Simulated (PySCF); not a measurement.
C2H6Cl2Ge

The system: C2H6Cl2Ge, a small molecule; neutral, singlet. The structure, one conformer, was relaxed in the gas phase by PBE0-D3(BJ)/def2-SVP. No frequency run checks that it is a minimum.

SMILES: [CH3][Ge]([CH3])([Cl])[Cl]

```
atom   x (Å)   y (Å)   z (Å)
 Ge1  -0.144   0.422   0.398
  C2   1.640  -0.318   0.340
  C3  -1.430  -0.258  -0.874
 Cl4  -0.942   0.101   2.385
 Cl5   0.003   2.565   0.122
  H6   2.097  -0.110  -0.638
  H7   2.253   0.136   1.130
  H8   1.594  -1.405   0.500
  H9  -1.080  -0.067  -1.899
 H10  -1.563  -1.340  -0.728
 H11  -2.394   0.246  -0.723
```

Shieldings: GIAO PBE0/pcSseg-2. Shifts are against computed references at the same level: C TMS (σ 184.1 ppm), H TMS (σ 31.24 ppm). Core levels by delta-SCF with SCAN, pcX-2 on the ionised atom and pcseg-1 elsewhere, spin-free X2C (2p3/2 is the spin-free 2p value less a third of a first-order spin-orbit splitting); from the vacuum level, for chosen atoms.

Question: Give the shieldings and core levels atom by atom.

Answer: 
```tsv
atoms	bonded to	σ (ppm)	δ (ppm)	core level (eV)
Ge1	2 C + 2 Cl	1169.5	-	-
C2 C3	1 Ge + 3 H	174.0	10.1	1s 290.90
Cl4 Cl5	1 Ge	869.8	-	2p3/2 205.45
H6 H7 H8	1 C	30.37	0.88	-
H9 H10 H11	1 C	30.37	0.88	-
```

Values are those of this one static structure, with the three H of a rotating XH3 group averaged; atoms that internal rotation interchanges would show their mean in an NMR spectrum.

Question: By CAM-B3LYP/def2-SVPD (TDDFT singlets, Tamm-Dancoff triplets, ionisation by delta-SCF), where does absorption start, and what does vertical ionisation take?

Answer: The lowest singlet lies at 7.15 eV (f 0.070), the strongest of the first 6 at 7.99 eV (f 0.121), the lowest triplet at 6.61 eV; vertical ionisation takes 10.74 eV.

Shieldings and excitations lack spin-orbit coupling, which matters at and next to atoms heavier than Zn.

Timing: 3 timed runs behind this (inputs of 11 atoms) needed 12 to 86 s of wall time each, on one thread of Arm Neoverse V1. Of these: PBE0/pcSseg-2 NMR shielding, 46 s; TDDFT CAM-B3LYP/def2-SVPD, 86 s. The times give a sense of scale, and aren't a controlled comparison. The hosts were shared with other jobs.
